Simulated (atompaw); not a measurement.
**What one change does to a pseudopotential (Pu, PAW (atompaw))**

plutonium, PAW, made with atompaw 4.2.0.5 (PBE, scalar-relativistic). Core [Xe] 4f14 5d10, reference 5f5 6s2 6p6 6d1 7s2 7p0. Waves: 6s (bound): rc 2.45 bohr; 7s (bound): rc 3.00 bohr; 6p (bound): rc 2.60 bohr; 7p (bound, empty): rc 3.00 bohr; 6d (bound): rc 3.00 bohr; 6d channel at 1.3 Ry: rc 2.75 bohr; 5f (bound): rc 1.65 bohr; 5f channel at 1.55 Ry: rc 3.00 bohr. Local part: troulliermartins scheme with l = 4 at 0 Ry, radius 2.15 bohr. Core correction: smooth core density matched at 1.95 bohr. Augmentation charge: besselshape compensation charge, radius 2.20 bohr; PAW radius 3.00 bohr; waves and projectors: custom polynom gramschmidtortho.

Change: local potential troulliermartins scheme with l = 4 at 0 Ry, radius 1.94 bohr.

Cutoffs: the cutoffs (Ry, on a coarse ladder) from which the occupation-weighted sum of valence levels, in a spherical-Bessel basis at the reference potential, stays within 10 and 1 mRy of its value at 400 Ry; they do not see the model core or the augmentation charge, which bear on the density cutoff.

Question: What does the change do?

Answer: The potential gets neither clearly harder nor softer (70 Ry and 110 Ry → 70 Ry and 110 Ry); the bound ghosts move from d to d, s. A state that the projectors do not describe sees the local part alone, so a deeper or shallower local part can create or remove a ghost.

```csv
quantity,base,changed
"cutoff, loose",70 Ry,70 Ry
"cutoff, tight",110 Ry,110 Ry
bound ghosts,d,"s, d"
s: phases at 3.01 bohr within 0.05 rad from the reference energy up to (Ry; the scan ends near 5),-0.0,n/a
p: phases at 3.01 bohr within 0.05 rad from the reference energy up to (Ry; the scan ends near 5),0.8,0.5
d: phases at 3.01 bohr within 0.05 rad from the reference energy up to (Ry; the scan ends near 5),3.0,3.1
f: phases at 3.01 bohr within 0.05 rad from the reference energy up to (Ry; the scan ends near 5),to the end of the scan,4.1
lowest overlap eigenvalue by channel,"s 0.50, p 0.72, d 0.97, f 0.61","s 0.50, p 0.73, d 0.97, f 0.60"
```

 A true bound ghost makes a file unfit for plane-wave use even where its test errors are small: the radial tests pick states by their node count and pass the ghost by. The cutoffs see the waves, projectors and local potential, not the compensation charge or the core.

Two timed runs behind this took 11 s of wall time each, on one thread (processor not recorded).
